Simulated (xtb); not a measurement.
Br2, charge +1, doublet, at a GFN2-xTB geometry of the parent state (a state made from the parent by changing its charge; the spin is typed, not shown lowest).

Input for xtb:
```
$ xtb mol.xyz --gfn 2 --chrg 1 --uhf 1 --json

# file mol.xyz
2

Br    -0.00000000    -0.00000000    -1.14062493
Br     0.00000000     0.00000000     1.14062493
```

Q: Give the total energy at the level GFN2-xTB.

A: -7.5810 Eh
